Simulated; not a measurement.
Start from `CC(F)[TeH]` and change one atom or group to get `CC(F)CF`.

PBE0-D4/def2-TZVP geometries, multiplicity 1. Each molecule was computed in one conformer, which needn't be the lowest.

Elements past krypton have def2 core potentials.  Spin–orbit coupling is left out; it splits and shifts lone-pair levels of the heavy atoms by tenths of an eV.

| property | `CC(F)[TeH]` |
| --- | --- |
| size of the dipole moment (ωB97M-V/def2-TZVPP) / D | 1.86 |
| LUMO energy (PBE0/def2-TZVPP) / eV | -0.94 |
| size of the dipole moment (PBE/def2-TZVPP) / D | 1.80 |
| HOMO–LUMO gap (B3LYP/def2-TZVPP) / eV | 4.90 |
| HOMO energy (PBE0/def2-TZVPP) / eV | -6.30 |
| HOMO–LUMO gap (PBE0/def2-TZVPP) / eV | 5.35 |

Question: Give the same properties after the change, and the shifts. (Estimate.)

Answer: the program gave:
```json
{"property": "size of the dipole moment (ωB97M-V/def2-TZVPP) / D", "`CC(F)CF`": "2.89", "shift": "1.03"}
{"property": "LUMO energy (PBE0/def2-TZVPP) / eV", "`CC(F)CF`": "1.16", "shift": "2.10"}
{"property": "size of the dipole moment (PBE/def2-TZVPP) / D", "`CC(F)CF`": "2.71", "shift": "0.91"}
{"property": "HOMO–LUMO gap (B3LYP/def2-TZVPP) / eV", "`CC(F)CF`": "9.86", "shift": "4.96"}
{"property": "HOMO energy (PBE0/def2-TZVPP) / eV", "`CC(F)CF`": "-9.27", "shift": "-2.97"}
{"property": "HOMO–LUMO gap (PBE0/def2-TZVPP) / eV", "`CC(F)CF`": "10.43", "shift": "5.08"}
```

With PBE0 the HOMO falls by 2.97 eV and the LUMO rises by 2.10 eV, so the gap widens by about 5.07 eV. PBE moves the HOMO by -2.32 eV and ωB97M-V by -3.25 eV. The zero-point energy changes by 65.7 kJ/mol with +6 modes. Dipoles are sizes alone; their direction can turn.

B3LYP here is the variant with VWN-RPA as its local correlation; programs differ in this.

Positive LUMOs are unbound, so they and the gaps depend on the basis.

Wall-clock times of runs on species here (9 to 11 atoms): PBE0-D4/def2-TZVPP single point (2 runs), 1.7 to 2.5 s each; B97M-V/def2-TZVPP single point (2 runs), 5.5 to 6.5 s each; wB97M-V/def2-TZVPP single point (2 runs), 7 to 8 s each; PBE0-D4/def2-TZVP relaxation (2 runs), 13 to 33 s each; PBE0-D4/def2-TZVP vibrational analysis (2 runs), 93 s to 2.1 min each. They ran on 4 threads of virtual AMD Turin (where recorded). Some hosts were shared with other jobs. The program was a development build.
